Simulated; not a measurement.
Input: A basis named .json is the Basis Set Exchange file of that set.

Input:
```yaml
crystal:
  periodic: [false, false, false]
  atoms:
    - {symbol: Ag, position_ang: [-0.00000000, -0.00000000, -1.29830898]}
    - {symbol: Ag, position_ang: [0.00000000, 0.00000000, 1.29830898]}
basis:
  gaussian:
    orbitals: def2-TZVPPD.json
    fitting: {mean_field: def2-universal-jkfit, correlation: def2-TZVPPD-RIFIT.json}
total_charge: 1
magnetization: {spin_polarized: true, initial_magnetization: 1}
correlation: {method: mp2, electrons: outside_noble_gas}
```

Q: Which total energy does the run end on?

A: -292.79034 Eh (RI-MP2/def2-TZVPPD). The basis has 112 functions.
